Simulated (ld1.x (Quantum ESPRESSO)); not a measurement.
Scattering properties, TM potential for strontium (Sr)

```json
{
  "Element": "strontium (Sr)",
  "Generator": "ld1.x (Quantum ESPRESSO) 7.5",
  "Type": "norm-conserving Troullier–Martins (Kleinman–Bylander form)",
  "Functional": "PBE",
  "Relativity": "fully relativistic",
  "Frozen core": "[Kr]",
  "Valence charge": "2",
  "Reference configuration": "4d0 5s1 5p0 (charge +1)",
  "Partial waves": "5p (bound, empty): rc 4.15 bohr; 4d (bound, empty): rc 3.50 bohr; 5s (bound): rc 2.75 bohr",
  "Local potential": "the s channel",
  "Core correction": "Bessel-smoothed model core inside 2.15 bohr"
}
```

Open shells are filled in proportion to 2j + 1 (rel_dist='average').

The phase is arctan(r·u′/u) with u = r·R(r), unwrapped; energies in Ry, scanned from -3 to 5 Ry. A pole is an energy at which the radial function vanishes at the test radius. The pseudo phase is shifted by a multiple of π to meet the all-electron one at the reference energy, and phase errors are pseudo minus all-electron; the curves can meet again beyond the range given. Levels narrower than the energy grid can be missing from the lists of poles. n/a: not evaluated, since a narrow level or a reset projector energy made the automatic matching unsafe.

```tsv
channel	radius (bohr)	reference energy (Ry)	poles, all-electron	poles, pseudo	unbroken range about the reference energy with phases within 0.05 rad	phase error 1 Ry above the reference energy (rad)
s	4.51	-0.61	-0.17, 2.58	-0.19, 1.12, 3.56	below 0.2	-0.138
p1/2	4.51	-0.40	-2.18, 0.32, 3.19	0.29, 2.80	-2.2 to 0.9	-0.019
p3/2	4.51	-0.40	0.35, 3.25	0.32, 2.78	n/a	n/a
d3/2	4.51	-0.50	-0.38, 1.42, 4.47	-0.38, 1.74	below 0.1	+0.390
d5/2	4.51	-0.50	-0.37, 1.43, 4.49	-0.37, 1.75	below 0.1	+0.393
```

Phases in the d3/2 channel:

| E (Ry) | all-electron | pseudo |
| --- | --- | --- |
| -3.00 | 1.433 | 1.433 |
| -2.76 | 1.426 | 1.426 |
| -2.52 | 1.418 | 1.418 |
| -2.28 | 1.408 | 1.408 |
| -2.04 | 1.397 | 1.397 |
| -1.80 | 1.381 | 1.382 |
| -1.56 | 1.362 | 1.362 |
| -1.32 | 1.334 | 1.334 |
| -1.08 | 1.288 | 1.289 |
| -0.84 | 1.187 | 1.189 |
| -0.60 | 0.496 | 0.503 |
| -0.36 | -1.608 | -1.605 |
| -0.12 | -1.837 | -1.823 |
| 0.12 | -2.106 | -2.045 |
| 0.36 | -3.074 | -2.694 |
| 0.60 | -4.226 | -3.989 |
| 0.84 | -4.511 | -4.413 |
| 1.08 | -4.624 | -4.560 |
| 1.32 | -4.691 | -4.635 |
| 1.56 | -4.741 | -4.684 |
| 1.80 | -4.788 | -4.722 |
| 2.04 | -4.843 | -4.754 |
| 2.28 | -4.928 | -4.787 |
| 2.52 | -5.119 | -4.824 |
| 2.76 | -5.972 | -4.871 |
| 3.00 | -7.331 | -4.946 |
| 3.24 | -7.614 | -5.094 |
| 3.48 | -7.714 | -5.556 |
| 3.72 | -7.768 | -6.899 |
| 3.96 | -7.803 | -7.460 |
| 4.20 | -7.829 | -7.626 |
| 4.44 | -7.851 | -7.702 |
| 4.68 | -7.872 | -7.748 |
| 4.92 | -7.892 | -7.778 |

Timing: the calculation behind this took 2 s of wall time on one thread (processor not recorded).
